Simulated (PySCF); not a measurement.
An unknown gives this computed stick spectrum. Method used: PySCF 2.14.0, density-fitted response routines, TDDFT B3LYP/def2-SVPD, vertical, gas phase, core orbitals frozen in the response. Geometries: PBE0-D3(BJ)/def2-SVP, one conformer each. Relativistic effects are left out although some hold elements past zinc.

| state | E (eV) | f |
| --- | --- | --- |
| S1 | 5.87 | 0.0000 |
| S2 | 6.04 | 0.0027 |
| S3 | 6.04 | 0.0027 |
| S4 | 6.78 | 0.0010 |
| S5 | 6.78 | 0.0010 |
| S6 | 7.41 | 0.0010 |
| S7 | 7.41 | 0.0010 |
| S8 | 7.54 | 0.0038 |
| S9 | 7.54 | 0.0038 |
| S10 | 7.79 | 0.732 |

Triplets computed (Tamm–Dancoff): 4.88, 5.29, 5.29 eV.

Orbital energies (eV): HOMO-3 -9.67, HOMO-2 -9.67, HOMO-1 -7.47, HOMO -7.47, LUMO -0.01, LUMO+1 -0.01, LUMO+2 0.24.

Problem. Which candidate is it?
A. `C1C[Se]C1`
B. `CC#C[SiH3]`
C. `[H][Si](C)(C)Br`
D. `C=C[Se]C`

Solution. B. Its S1 lies at 5.87 eV; the nearest of the others has S1 at 6.79 eV. S1 is HOMO-1/HOMO→LUMO/LUMO+1 (≥96%). Löwdin shares by element: HOMO (one of a set within 0.03 eV) carbon 82%, silicon 7%; LUMO (one of a set within 0.03 eV) carbon 56%, silicon 23% (atoms not listed hold the other 20%). At the same level the other candidates give, for their lowest levels:
- `[H][Si](C)(C)Br`: 6.79 eV (f 0.019); 6.80 eV (f 0.020); 7.24 eV (f 0.070); 7.27 eV (f 0.036); 7.70 eV (f 0.016); T1 6.41 eV; HOMO -7.84, LUMO 0.04 eV
- `C=C[Se]C`: 4.60 eV (f 0.000); 5.29 eV (f 0.216); 5.43 eV (f 0.021); 5.61 eV (f 0.002); 6.22 eV (f 0.010); T1 3.78 eV; HOMO -5.87, LUMO -0.21 eV
- `C1C[Se]C1`: 3.76 eV (f 0.000); 5.18 eV (f 0.020); 5.39 eV (f 0.029); 5.85 eV (f 0.040); 6.15 eV (f 0.039); T1 3.32 eV; HOMO -5.85, LUMO -0.83 eV

Orbitals of the list HOMO-3 to LUMO+2 that lie within 0.01 eV of each other are written together with a slash and their weights summed (≥ marks a lower bound); for degenerate orbitals outside that list single weights are arbitrary.

Time and hardware: 4 timed runs behind this (TDDFT B3LYP/def2-SVPD; inputs of 10 to 11 atoms) took 15 to 46 s of wall time each, on one thread of Arm Neoverse V2 (where recorded). Some hosts were shared with other jobs, which can slow a run.
